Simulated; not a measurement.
`S[SiH2][SeH]` + `CSBS` → `SB[SiH2][SeH]` + `CSS`  (formal exchange of groups at the Si–S bond)

Gas-phase electronic energies from the program, PBE0-D4/def2-TZVP geometries. CBS: MP2 limit from def2 TZ/QZ plus the TZ coupled-cluster correction, frozen cores. Functionals use def2-TZVPP. For Se outer-core shells are correlated without core-valence functions, which leaves a few kJ/mol of doubt a bond. Scalar relativity is left out up to krypton. Each species was taken in one conformer, which may not be the lowest.

`S[SiH2][SeH]`:

Z-matrix (Å, degrees):
```
Si
Se 1 2.280
S 1 2.128 2 108.9
H 1 1.482 2 112.9 3 114.9
H 1 1.484 2 108.1 3 -123.3
H 2 1.470 1 92.5 3 154.4
H 3 1.344 1 94.4 2 -59.0
```

`CSBS`:

Z-matrix (Å, degrees):
```
C
S 1 1.811
H 1 1.089 2 107.1
H 1 1.088 2 110.5 3 -118.9
H 1 1.088 2 110.5 3 118.9
B 2 1.774 1 103.2 3 179.7
S 6 1.787 2 122.7 1 180.0
H 6 1.193 2 121.0 1 -0.0
H 7 1.346 6 98.7 2 -0.0
```

`SB[SiH2][SeH]`:

Z-matrix (Å, degrees):
```
Si
B 1 2.008
Se 1 2.290 2 113.5
H 1 1.490 2 110.2 3 -124.9
H 1 1.489 2 110.5 3 116.0
S 2 1.760 1 118.3 3 -2.0
H 2 1.193 1 121.8 3 177.8
H 3 1.469 1 93.3 2 -56.4
H 6 1.347 2 99.6 1 179.4
```

`CSS`:

Cartesian coordinates in Å:
```
C -0.668 0.702 0.048
S -0.502 -1.028 -0.427
S 1.237 -1.587 0.475
H 0.120 1.309 -0.398
H -0.659 0.808 1.132
H -1.636 1.029 -0.339
H 2.107 -1.233 -0.493
```

CCSD(T)/CBS gives +173.2 kJ/mol.

(1) Another level gave +175.5 kJ/mol. Which?
A. B2PLYP/def2-TZVPP
B. PBE0/def2-TZVPP
C. PBE/def2-TZVPP
D. SCS-MP2/def2-TZVPP

Largest T1 diagnostic among the species: 0.013.

## Answers

(1) A. B2PLYP 175.5, PBE0 170.6, SCS-MP2/def2-TZVPP 181.4, PBE 164.4 kJ/mol.

From PBE to PBE0 (25 % exact exchange), in def2-TZVPP and without D4, ΔE moves by +6.2 kJ/mol. Leaving LDA and LC-ωPBE aside and taking each functional with its dispersion term where it has one, the values, not all of them listed here, spread over 18.0 kJ/mol, from BLYP-D4 to PBE-QIDH. LDA lies +3.4 kJ/mol from PBE without D4.

CCSD(T)/CBS has its own doubt, a few kJ/mol and more with outer-core shells, so smaller differences from it don't rank the levels.

Wall times of runs on species here (7 to 9 atoms): BLYP-D4/def2-TZVPP single point (4 runs), 1.6 to 4.1 s each; LC-wPBE/def2-TZVPP single point (3 runs), 2.3 to 6 s each; PBE0-D4/def2-TZVPP single point (4 runs), 2.2 to 5.5 s each; PBE0-D4/def2-TZVP relaxation (4 runs), 13 s to 2.7 min each; CCSD(T)/def2-TZVPP single point (4 runs), 23 to 89 s each; PBE0-D4/def2-TZVP vibrational analysis (4 runs), 57 s to 3.9 min each. They ran on 2 to 4 threads of various Arm Neoverse and Intel Xeon processors (where recorded). Some hosts were shared, so the times are rough. The program was a development build.
